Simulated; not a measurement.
Results at the PBE0-D4/def2-TZVP geometry: HOMO energy (B3LYP/def2-TZVPP) -7.35 eV; HOMO–LUMO gap (PBE0/def2-TZVPP) 6.10 eV; HOMO–LUMO gap (ωB97M-V/def2-TZVPP) 9.99 eV.

Q: Which molecule gave them?
A. `N[C](=O)[SnH3]`
B. `O=C[Si](F)(F)[SiH3]`
C. `[SiH3][O][SbH2]`
D. `N=C(Br)CO`

A: C. The others give `N[C](=O)[SnH3]`: -6.68, 6.78, 10.57; `O=C[Si](F)(F)[SiH3]`: -7.26, 5.27, 9.81; `N=C(Br)CO`: -7.94, 7.39, 12.07.

B3LYP here is the variant with VWN-RPA as its local correlation; programs differ in this.

Wall-clock times of runs on species here: PBE0-D4/def2-TZVP vibrational analysis (2 runs), 90 s to 2.5 min each. They ran on 2 to 4 threads of Arm Neoverse V1 or Arm Neoverse V2. Shared hosts; development build.
